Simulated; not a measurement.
Molecular dynamics of ClH3Sn

The input (input.yaml):

```yaml
crystal:
  periodic: [false, false, false]
  atoms:
    - { symbol: Sn, position_ang: [-0.066095, 0.0, 0.023894] }
    - { symbol: H, position_ang: [0.054286, 0.0, 1.738566] }
    - { symbol: Cl, position_ang: [2.192928, 0.0, -0.774389] }
    - { symbol: H, position_ang: [-0.773759, 1.434839, -0.604685] }
    - { symbol: H, position_ang: [-0.773759, -1.434839, -0.604685] }
basis:
  gaussian: { orbitals: def2-SVPD }
hamiltonian:
  xc: pbe
  dispersion: d4
md:
  timestep: 0.5
  n_steps: 150
  ensemble: nvt_nose_hoover
  temperature: 1000.0
  initial_velocities: maxwell_boltzmann
  seed: 646101
  temperature_schedule:
    - { n_steps: 37, end_temperature: 1000.0 }
    - { n_steps: 113, end_temperature: 3000.0 }
```

Run as:

```bash
$ dft run input.yaml --threads 1 --pin off --max-ram 2048MiB --backend cpu --events-out ev --progress --plain --runs-dir out
```

It starts from a relaxed structure.

Output, in part (step lines, the closing report, with atoms numbered from 0):

```
md step     0: t =     0.00 fs  T =  1000.0 K (target 1000.0 K)  F+E_penalty+E_count = -18394.21087296 eV  E_kin = 0.387780 eV  conserved = -18393.82309296 eV  (25 SCF iters)
[... lines left out ...]
Total energy: -18394.06889944 eV, -675.9695641067 hartree
Atom 0 at    -0.081687    -0.000413     0.028819 Å, force     0.229092    -0.114079    -0.070658 eV/Å
Atom 1 at     0.123268     0.033568     1.820390 Å, force    -0.194356    -0.053766    -0.936208 eV/Å
Atom 2 at     2.246187     0.001097    -0.789229 Å, force    -0.720041     0.002936     0.227646 eV/Å
Atom 3 at    -0.831858     1.456934    -0.666620 Å, force     0.306800    -0.523023     0.326931 eV/Å
Atom 4 at    -0.821518    -1.480451    -0.682625 Å, force     0.378506     0.687932     0.452289 eV/Å
Dipole moment:    -0.602665    -0.001407     0.226529 e Å
```

The steps, from the saved trajectory:

| time (fs) | T (K) | potential energy less start (eV) | conserved less start (meV/atom) |
| --- | --- | --- | --- |
| 0 | 1000 | 0.000 | 0.00 |
| 2.5 | 735 | 0.103 | 0.13 |
| 5 | 402 | 0.233 | 0.22 |
| 7.5 | 424 | 0.224 | 0.16 |
| 10 | 509 | 0.191 | 0.03 |
| 12.5 | 205 | 0.310 | 0.16 |
| 15 | 111 | 0.347 | 0.26 |
| 17.5 | 554 | 0.175 | 0.02 |
| 20 | 620 | 0.151 | 0.08 |
| 22.5 | 434 | 0.225 | 0.21 |
| 25 | 547 | 0.182 | 0.18 |
| 27.5 | 838 | 0.070 | 0.04 |
| 30 | 703 | 0.125 | 0.06 |
| 32.5 | 311 | 0.280 | 0.27 |
| 35 | 415 | 0.240 | 0.10 |
| 37.5 | 445 | 0.230 | 0.08 |
| 40 | 223 | 0.318 | 0.22 |
| 42.5 | 291 | 0.293 | 0.23 |
| 45 | 707 | 0.133 | 0.10 |
| 47.5 | 913 | 0.058 | 0.04 |
| 50 | 732 | 0.135 | 0.23 |
| 52.5 | 810 | 0.108 | 0.12 |
| 55 | 793 | 0.120 | 0.05 |
| 57.5 | 358 | 0.294 | 0.20 |
| 60 | 101 | 0.395 | 0.26 |
| 62.5 | 289 | 0.323 | 0.16 |
| 65 | 484 | 0.251 | 0.06 |
| 67.5 | 360 | 0.304 | 0.24 |
| 70 | 618 | 0.208 | 0.19 |
| 72.5 | 1040 | 0.052 | 0.00 |
| 75 | 837 | 0.142 | 0.15 |

All steps were run. The conserved energy stayed within 0.3 meV per atom of its start (net change 0.15 meV per atom), so the integration is sound. The schedule's set-point averaged 2336 K over the second half and the system 560 K, so it lags behind the ramp. A run of 0.075 ps of so small a system gives no equilibrium averages.

The same pairs are bonded in the first frame and the last. Pairs count as bonded within 1.25 times the sum of covalent radii (0.12 Å more for H–H).

Last frame:

```xyz
5
Properties=species:S:1:pos:R:3
Sn -0.082 0.000 0.029
H 0.123 0.034 1.820
Cl 2.246 0.001 -0.789
H -0.832 1.457 -0.667
H -0.822 -1.480 -0.683
```

The run took 4.9 min on 1 thread of Arm Neoverse V1, with other jobs on the host, peak memory 0.14 GiB.
